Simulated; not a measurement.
Reactions of `C[CH2][Sn][CH3]`.

Calculated with an electronic-structure code (gas phase, PBE0-D4/def2-TZVP geometries, no zero-point term in ΔE). CCSD(T)/CBS is the MP2 limit (def2-TZVPP, def2-QZVPP) plus CCSD(T) − MP2 in def2-TZVPP, frozen cores. This one scheme is used for every species. Functionals use def2-TZVPP. def2 core potentials past Kr. For Br, Sn, W outer-core shells are correlated without core-valence functions, which leaves a few kJ/mol of doubt a bond. Scalar relativity is left out up to krypton. Each species was taken in one conformer, which may not be the lowest.

```json
{"reaction": "`C[CH2][Sn][CH3]` + H₂O → `C[CH2][Sn][OH]` + CH₄", "B2PLYP (kJ/mol)": "-112"}
{"reaction": "`C[CH2][Sn][CH3]` → `C=C[CH2][SnH3]`", "B2PLYP (kJ/mol)": "86"}
{"reaction": "`C[CH2][Sn][CH3]` + `CO[SiH](O)Br` → `CO[SiH](Br)OC` + `[CH3][Sn][CH3]`", "B2PLYP (kJ/mol)": "40"}
{"reaction": "`C[CH2][Sn][CH3]` + H₂O → `[CH3][Sn][OH]` + `CC`", "B2PLYP (kJ/mol)": "-117"}
{"reaction": "`C[CH2][Sn][CH3]` + `O[SiH2]B(F)Cl` → `C[CH2][Sn][Cl]` + `CB(F)[SiH2]O`", "B2PLYP (kJ/mol)": "-79"}
{"reaction": "`C[CH2][Sn][CH3]` + H–F → `C[CH2][Sn][F]` + CH₄", "B2PLYP (kJ/mol)": "-151"}
{"reaction": "`C[CH2][Sn][CH3]` + `[OH][W]([OH])([OH])([OH])=[S]` → `C[O][W]([OH])([OH])([OH])=[S]` + `[CH3][Sn][CH3]`", "B2PLYP (kJ/mol)": "14"}
{"reaction": "`C[CH2][Sn][CH3]` + H₂ → `[CH3][Sn][CH3]` + CH₄", "B2PLYP (kJ/mol)": "-89"}
{"reaction": "`C[CH2][Sn][CH3]` + `CCC(C)Br` → `[CH3][Sn][Br]` + `CCC(C)CC`", "B2PLYP (kJ/mol)": "-189"}
{"reaction": "`C[CH2][Sn][CH3]` + `F[SiH3]` → `[CH3][Sn][F]` + `CC[SiH3]`", "B2PLYP (kJ/mol)": "-10"}
```

(1) Give the CCSD(T)/CBS values in the same order. (An estimate is asked.)

Largest T1 diagnostic: 0.022, for `[OH][W]([OH])([OH])([OH])=[S]`.

Answers

(1) Computed: -100, 83, 46, -103, -75, -136, 21, -80, -187, -4 kJ/mol.

Wall-clock times of runs on species here (2 to 20 atoms): PBE0-D4/def2-TZVPP single point (24 runs), 0.05 to 8.5 s each on 2 to 4 threads, plus one NVIDIA H100 GPU for 5 of the runs; PBE0-D4/def2-TZVP vibrational analysis (20 runs), 0.15 s to 13 min each on 2 to 4 threads, plus one NVIDIA H100 GPU for 4 of the runs. They ran on various AMD EPYC and Arm Neoverse processors (where recorded). Some hosts and some GPUs were shared, so the times are rough. The program was a development build.
